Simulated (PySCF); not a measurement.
All of these have the formula C6H9NO. Level of theory: PySCF, TDDFT B3LYP/def2-SVPD, vertical, gas phase, core orbitals frozen in the response. Geometries: GFN2-xTB; one conformer of each isolated species. Triplets are in the Tamm–Dancoff approximation.

A. `C1COC[C@H](C1)C#N`
B. `C=N/C=C\CC(C)=O`
C. `[H]/N=C\[C@H]1CC=COC1`
D. `C=C=CC(=O)N(C)C`

Lowest singlet levels (six at most, fewer where fewer were computed) with oscillator strengths:

1. 4.03 eV (f 0.061); 4.28 eV (f 0.001); 4.83 eV (f 0.045); 5.45 eV (f 0.310); 6.14 eV (f 0.058); 6.19 eV (f 0.010); T1 3.08 eV
2. 5.10 eV (f 0.002); 5.27 eV (f 0.005); 5.81 eV (f 0.017); 6.26 eV (f 0.041); 6.42 eV (f 0.002); 6.65 eV (f 0.071); T1 4.32 eV
3. 6.95 eV (f 0.003); 7.24 eV (f 0.020); 7.31 eV (f 0.030); 7.48 eV (f 0.028); 7.64 eV (f 0.028); 7.79 eV (f 0.008); T1 6.46 eV
4. 4.82 eV (f 0.007); 5.28 eV (f 0.052); 5.57 eV (f 0.002); 5.64 eV (f 0.003); 5.92 eV (f 0.009); 6.18 eV (f 0.017); T1 4.19 eV

Task: Match each spectrum to its molecule.

Result: 1 = B, 2 = C, 3 = A, 4 = D.
- A: S1 at 6.95 eV, HOMO→LUMO (97%); Löwdin shares by element: HOMO oxygen 52%, carbon 24% or more (atoms not listed hold the other 24%); LUMO carbon 37% or more (atoms not listed hold the other 63%); HOMO -7.67 and LUMO 0.14 eV.
- B: S1 at 4.03 eV, HOMO→LUMO (71%), HOMO→LUMO+1 (16%); Löwdin shares by element: HOMO oxygen 38%, carbon 31% or more (atoms not listed hold the other 31%); LUMO carbon 54% or more, nitrogen 19% (atoms not listed hold the other 27%); HOMO -6.68 and LUMO -1.86 eV.
- C: S1 at 5.10 eV, HOMO-1→LUMO (85%), HOMO→LUMO (14%); Löwdin shares by element: HOMO carbon 61% or more, oxygen 24% (atoms not listed hold the other 15%); LUMO carbon 41% or more, nitrogen 36%, hydrogen 5% or more (atoms not listed hold the other 18%); HOMO -6.49 and LUMO -0.39 eV.
- D: S1 at 4.82 eV, HOMO-1→LUMO (92%); Löwdin shares by element: HOMO nitrogen 41%, oxygen 28%, carbon 13% or more (atoms not listed hold the other 18%); LUMO carbon 57% or more, oxygen 11% (atoms not listed hold the other 32%); HOMO -6.83 and LUMO -0.91 eV.

Timing: 4 timed runs behind this (TDDFT B3LYP/def2-SVPD; inputs of 17 atoms) took 62 s to 2.3 min of wall time each, on one thread of Arm Neoverse V1 or Intel Xeon at 2.5 GHz (where recorded). Some hosts were shared, so the times are rough.
